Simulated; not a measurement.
Sg3+, configuration [Hg] 5f14 6p5.5 6d3 7d0.5 (fractional occupations, a model configuration). Calculated with a radial shooting solver on a logarithmic mesh with Libxc functionals: Dirac Kohn-Sham, PBE, spin-unpolarised, spherical densities, finite nucleus; open shells fill j = l - 1/2 first; Fermi nuclear charge, rms radius 5.97 fm (estimated from 0.836 A^(1/3) + 0.57 fm).

Normalised radial functions P(r) = r R(r) (large component), r in bohr:

```
   r/bohr * 6p3/2, o 6d3/2 (the largest magnitude, 0.987, reaches the edge; | marks zero, & curves that meet)
0.0007998                             &
 0.001184                             &
 0.001752                             &
 0.002592                             &
 0.003836                             o*
 0.005678                             o*
 0.008403                             o *
  0.01244                             o  *
   0.0184                             |o   *
  0.02724                             | o  *
  0.04031                             |  *o
  0.05965                           * |    o
  0.08828                      *      |   o
   0.1307                          * o|
   0.1934                      o      |       *
   0.2862                          o  |     *
   0.4235                 *           |       o
   0.6268                     *       |       o
   0.9276                     o       |                 *
    1.373       o                     |                          *
    2.032         o                   |              *
    3.007                   o         |  *
     4.45                           o *
    6.585                             &
    9.745                             &
    14.42                             &
```

6p3/2: eigenvalue -65.560 eV, 4 radial nodes at r = 0.0521, 0.145, 0.325, 0.710 bohr, <r> = 1.42 bohr, 90 % of the charge inside 2.03 bohr. 6d3/2: eigenvalue -32.734 eV, 3 radial nodes at r = 0.124, 0.323, 0.781 bohr, <r> = 1.88 bohr, 90 % of the charge inside 2.79 bohr.

The calculation behind this needed 0.46 s (wall time) on one thread (processor not recorded).
